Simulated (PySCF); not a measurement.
PySCF input (TPSSh/def2-TZVPD):

```python
from pyscf import gto, scf, dft

mol = gto.M(
    atom='''
    O     0.04602570    1.31640462   -1.21243717
    Ge    0.00495988   -0.13469990    0.12207591
    O    -1.16732589    0.47884388    1.23014526
    O    -0.48547203   -1.30142640   -1.05821240
    O     1.61787380   -0.13173155    0.72932122
    H     0.01043554    2.25435357   -0.96316960
    H    -0.87627695    0.57034821    2.14909925
    H    -1.22920897   -1.87483988   -0.82554486
    H     2.25901220   -0.70014916    0.27912709
    H    -0.41149046    1.16395994   -2.05647630
    ''',
    basis='def2-tzvpd',
    charge=1,
    spin=0,
    verbose=4,
)

mf = dft.RKS(mol, xc='tpssh').density_fit(auxbasis='def2-universal-jkfit')
mf.grids.level = 3
mf.conv_tol = 1e-9
mf.max_cycle = 100
mf.max_memory = 1500
mf.kernel()
if not mf.converged:
    mf = mf.newton()
    mf.kernel(mf.make_rdm1())
mf.analyze()
```

End of the output:

```
Extra cycle  E= -2380.83241967269  delta_E= 1.46e-11  |g|= 2.46e-06  |ddm|= 3.03e-06
converged SCF energy = -2380.83241967269
**** SCF Summaries ****
Total Energy =                       -2380.832419672694868
Nuclear Repulsion Energy =             452.001923275201875
One-electron Energy =                -4198.410873835638995
Two-electron Energy =                 1365.576530887742138
Two-electron Coulomb Energy =         1480.703319109909671
DFT Exchange-Correlation Energy =     -115.126788222167463
HOMO-LUMO gap [eV] =                     7.152736314187234
**** MO energy ****
MO #1   energy= -398.733164918716  occ= 2
MO #2   energy= -49.8398025180437  occ= 2
MO #3   energy= -44.334470229388   occ= 2
MO #4   energy= -44.3311280649695  occ= 2
MO #5   energy= -44.3309416376784  occ= 2
MO #6   energy= -19.3590748826243  occ= 2
MO #7   energy= -19.2702797903602  occ= 2
MO #8   energy= -19.268478958924   occ= 2
MO #9   energy= -19.2676752676843  occ= 2
MO #10  energy= -6.41678943745466  occ= 2
MO #11  energy= -4.58800296886573  occ= 2
MO #12  energy= -4.58070901082997  occ= 2
MO #13  energy= -4.58035395488901  occ= 2
MO #14  energy= -1.42742142858358  occ= 2
MO #15  energy= -1.42360254199356  occ= 2
MO #16  energy= -1.42236613455554  occ= 2
MO #17  energy= -1.41754003720507  occ= 2
MO #18  energy= -1.41720503758251  occ= 2
MO #19  energy= -1.28974373986044  occ= 2
MO #20  energy= -1.19200202223138  occ= 2
MO #21  energy= -1.16872578364266  occ= 2
MO #22  energy= -1.16453989398963  occ= 2
MO #23  energy= -0.811099765932829 occ= 2
MO #24  energy= -0.793385632829707 occ= 2
MO #25  energy= -0.701118483652543 occ= 2
MO #26  energy= -0.693100446785988 occ= 2
MO #27  energy= -0.688402222561617 occ= 2
MO #28  energy= -0.599309483566952 occ= 2
MO #29  energy= -0.580680630592577 occ= 2
MO #30  energy= -0.548389618566165 occ= 2
MO #31  energy= -0.544247622773453 occ= 2
MO #32  energy= -0.520919536658249 occ= 2
MO #33  energy= -0.511318393543597 occ= 2
MO #34  energy= -0.505309026169509 occ= 2
MO #35  energy= -0.242450812738923 occ= 0
MO #36  energy= -0.18782860909927  occ= 0
MO #37  energy= -0.141315894805239 occ= 0
MO #38  energy= -0.1386754285876   occ= 0
MO #39  energy= -0.131217506211576 occ= 0
MO #40  energy= -0.120993905967238 occ= 0
MO #41  energy= -0.113026819751197 occ= 0
MO #42  energy= -0.0778470148577828 occ= 0
MO #43  energy= -0.0750244223814094 occ= 0
MO #44  energy= -0.0640866029851974 occ= 0
MO #45  energy= -0.0596460192865749 occ= 0
MO #46  energy= -0.0508006798505225 occ= 0
MO #47  energy= -0.0453279091115872 occ= 0
MO #48  energy= -0.035644505731355 occ= 0
MO #49  energy= -0.023889663390414 occ= 0
MO #50  energy= -0.0193725471825397 occ= 0
MO #51  energy= -0.0131177168108292 occ= 0
MO #52  energy= -0.00707061626636118 occ= 0
MO #53  energy= -0.00261358773874321 occ= 0
MO #54  energy= 0.00915653068063516 occ= 0
MO #55  energy= 0.0238522120514628 occ= 0
MO #56  energy= 0.0431912443619979 occ= 0
MO #57  energy= 0.0496672066187314 occ= 0
MO #58  energy= 0.0579276522905341 occ= 0
MO #59  energy= 0.0657228943705952 occ= 0
MO #60  energy= 0.0694575878085248 occ= 0
MO #61  energy= 0.0740889736354466 occ= 0
MO #62  energy= 0.0947586224140722 occ= 0
MO #63  energy= 0.0982961265663982 occ= 0
MO #64  energy= 0.104218821067315  occ= 0
MO #65  energy= 0.116895565713576  occ= 0
MO #66  energy= 0.118902315689135  occ= 0
MO #67  energy= 0.127642094244027  occ= 0
MO #68  energy= 0.132084244378587  occ= 0
MO #69  energy= 0.145926857688923  occ= 0
MO #70  energy= 0.1537509140571    occ= 0
MO #71  energy= 0.165407460496338  occ= 0
MO #72  energy= 0.169813254425097  occ= 0
MO #73  energy= 0.176314673129646  occ= 0
MO #74  energy= 0.17771948341974   occ= 0
MO #75  energy= 0.186776438758506  occ= 0
MO #76  energy= 0.191929685223399  occ= 0
MO #77  energy= 0.196264867415818  occ= 0
MO #78  energy= 0.206019683269338  occ= 0
MO #79  energy= 0.213823997433256  occ= 0
MO #80  energy= 0.222715511485421  occ= 0
MO #81  energy= 0.228459568920261  occ= 0
MO #82  energy= 0.249109535933512  occ= 0
MO #83  energy= 0.256797422333186  occ= 0
MO #84  energy= 0.268173194324211  occ= 0
MO #85  energy= 0.272254323716424  occ= 0
MO #86  energy= 0.285914928849704  occ= 0
MO #87  energy= 0.30728849954134   occ= 0
MO #88  energy= 0.314596583440974  occ= 0
MO #89  energy= 0.317926292775638  occ= 0
MO #90  energy= 0.338071212886726  occ= 0
MO #91  energy= 0.341310114334517  occ= 0
MO #92  energy= 0.364696432560994  occ= 0
MO #93  energy= 0.367822618305887  occ= 0
MO #94  energy= 0.375156276509948  occ= 0
MO #95  energy= 0.401240089002701  occ= 0
MO #96  energy= 0.421136581577927  occ= 0
MO #97  energy= 0.428494916354411  occ= 0
MO #98  energy= 0.437890764493661  occ= 0
MO #99  energy= 0.445320144363626  occ= 0
MO #100 energy= 0.462992234302713  occ= 0
MO #101 energy= 0.472360997268239  occ= 0
MO #102 energy= 0.482960891289543  occ= 0
MO #103 energy= 0.505302426092098  occ= 0
MO #104 energy= 0.513049099556709  occ= 0
MO #105 energy= 0.520383045049891  occ= 0
MO #106 energy= 0.536671932782555  occ= 0
MO #107 energy= 0.557116811351033  occ= 0
[...]
```

It need not be the lowest isomer of its formula.
